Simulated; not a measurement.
Calculated with a radial shooting solver on a logarithmic mesh with Libxc functionals: scalar-relativistic Kohn-Sham, LB94 model potential, spin-polarised, spherical densities, finite nucleus; open shells are filled with parallel spins first (spin-orbit coupling, left out, can overturn this in heavy ions); Fermi nuclear charge, rms radius of each element as measured or else 0.836 A^(1/3) + 0.57 fm. Response by self-consistent Sternheimer equations with the Hartree and adiabatic LDA kernel, the relativistic mass of each level held fixed and spin-orbit coupling left out. For heavy and open-shell atoms this level of theory can miss by tens of per cent. Estimate the static dipole polarisabilities of Rn2+ ([Hg] 6p4) and V2+ ([Ar] 3d3) and the C6 coefficients of the three pairs.

Answer. alpha = 15.00 and 4.286 bohr^3; C6 = 127.2 (Rn2+-Rn2+), 40.30 (Rn2+-V2+), 13.08 (V2+-V2+) hartree bohr^6.

Timing: of two timed runs behind this, the shorter took 0.77 s of wall time and the longer 2.6 s, on one thread (processor not recorded).
